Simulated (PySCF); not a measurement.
C₃H₁₁BSi. Atoms are numbered in the order given.

```xyz
16

Si     1.7985    -0.3044    -0.1170
C      0.2927    -0.1273     1.0102
B     -0.9634     0.1522     0.1206
C     -1.4145     1.6362    -0.1482
C     -1.7528    -1.0338    -0.5496
H      3.0374    -0.5310     0.6899
H      1.9949     0.9311    -0.9373
H      1.6281    -1.4603    -1.0508
H      0.2294    -1.0756     1.5701
H      0.5326     0.6965     1.7034
H     -1.9582     1.7792    -1.0947
H     -2.1316     1.8829     0.6596
H     -0.6030     2.3765    -0.0746
H     -2.8398    -0.8520    -0.5693
H     -1.4456    -1.0676    -1.6130
H     -1.5578    -2.0289    -0.1231
```

Geometry optimised at PBE0-D3(BJ)/def2-SVP. The structure was generated by enumeration, and PubChem lists no compound with its InChIKey, so it may never have been made. The values are those of a single conformer.

Method: PBE/def2-TZVP (PySCF).

ESP charges are fitted to the potential on shells at 1.4 to 2.0 van der Waals radii. Atomic charges (e):

```
atom  meta-Löwdin  ESP fit
----  -----------  -------
Si1          0.45     0.33
C2          -0.53        ?
B3           0.22     0.84
C4          -0.46        ?
C5          -0.46        ?
H6          -0.08        ?
H7          -0.09        ?
H8          -0.08        ?
H9           0.14     0.19
H10          0.13     0.19
H11          0.12     0.18
H12          0.14     0.17
H13          0.12     0.19
H14          0.13     0.20
H15          0.14     0.21
H16          0.12     0.20
```

Question: What belongs in the gaps? (An estimate is asked for; the answer gives what the named calculation found.)

Answer: 
- C2, ESP fit: -0.72
- C4, ESP fit: -0.81
- C5, ESP fit: -0.90
- H6, ESP fit: -0.08
- H7, ESP fit: -0.08
- H8, ESP fit: -0.08

Question: Give the Mayer and Wiberg (Löwdin basis) orders of the bonds. (The exact figures need the calculation; the answer reports its results.)

Answer: 
```tsv
bond	Mayer	Wiberg
Si1–C2	0.97	1.13
C2–B3	1.04	1.30
B3–C4	1.07	1.31
B3–C5	1.07	1.31
Si1–H6	0.94	0.95
Si1–H7	0.95	0.94
Si1–H8	0.95	0.94
C2–H9	0.91	0.79
C2–H10	0.91	0.79
C4–H11	0.95	0.86
C4–H12	0.92	0.83
C4–H13	0.95	0.86
C5–H14	0.94	0.85
C5–H15	0.92	0.83
C5–H16	0.95	0.87
```
